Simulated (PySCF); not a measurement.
Distorted geometries of Tl(CCH)3

Tl(CCH)3 (singlet). PySCF 2.14.0, RKS r2SCAN, Tl def2-SVP with ECP60, C def2-SVP, H def2-SVP; non-relativistic Hamiltonian with scalar-relativistic core potentials where named; density fitting; no spin-orbit coupling. Relaxed geometry:

```xyz
10

Tl    0.7465    0.0000    0.0000
C    -0.3139    0.0000    1.8401
C    -0.9199    0.0000    2.9012
H    -1.4498    0.0000    3.8382
C    -0.3139    0.0000   -1.8401
C    -0.9199    0.0000   -2.9012
H    -1.4498    0.0000   -3.8382
C     2.8698    0.0000    0.0000
C     4.0918    0.0000    0.0000
H     5.1682    0.0000    0.0000
```

**Question.** Order these distorted geometries by energy above the relaxed one, lowest first.
A.
```xyz
10

Tl    0.6189   -0.0866   -0.1979
C    -0.2422    0.0499    1.8146
C    -0.7473    0.0758    2.7711
H    -1.6832    0.1712    3.7121
C    -0.3078    0.2322   -1.6371
C    -0.8559   -0.1086   -2.9006
H    -1.4921   -0.0794   -3.9675
C     2.9631    0.0934    0.1388
C     3.9271   -0.2070    0.1435
H     5.3286   -0.1409    0.1232
```
B.
```xyz
10

Tl    0.7470   -0.0279   -0.0142
C    -0.3061   -0.0070    1.8589
C    -0.8791   -0.0222    2.8760
H    -1.4688    0.0438    3.8398
C    -0.3023    0.0225   -1.8239
C    -0.8901    0.0127   -2.8956
H    -1.4772   -0.0302   -3.8436
C     2.8686    0.0304    0.0209
C     4.0842   -0.0182    0.0232
H     5.1331   -0.0040   -0.0415
```
C.
```xyz
10

Tl    0.7028   -0.1032    0.0192
C    -0.1335   -0.0352    1.7472
C    -1.0276    0.0648    2.8378
H    -1.7141    0.0721    3.7997
C    -0.2383    0.1094   -1.8849
C    -0.7613    0.0011   -2.8881
H    -1.3983   -0.0449   -3.7013
C     2.8319    0.0001    0.2246
C     4.1395   -0.0668   -0.1681
H     5.1082    0.0026    0.0139
```

**Answer.** B (0.29 eV), C (3.53 eV), A (11.14 eV).

**Question.** Which forces (eV/Å) act in the one that lies 0.29 eV up?

**Answer.** 
```
Tl   0.03  0.20  0.68
C    3.35 -0.08 -5.92
C   -4.26  0.24  7.23
H    1.05 -0.22 -1.60
C   -0.17 -0.04 -0.39
C   -0.84 -0.14 -1.13
H    0.79  0.12  1.15
C   -0.54 -0.13  0.03
C   -0.50  0.11 -0.10
H    1.09 -0.05  0.04
```
Forces carry noise of the integration grid, about 0.01 to 0.03 eV/Å.

No frequency check is given that shows the relaxed geometry to be a minimum.

Cost: 3 timed runs behind this (inputs of 10 atoms) needed 8.4 s to 2.4 min of wall time each, on 2 threads of Arm Neoverse V1. The hosts were shared, so the times are rough.
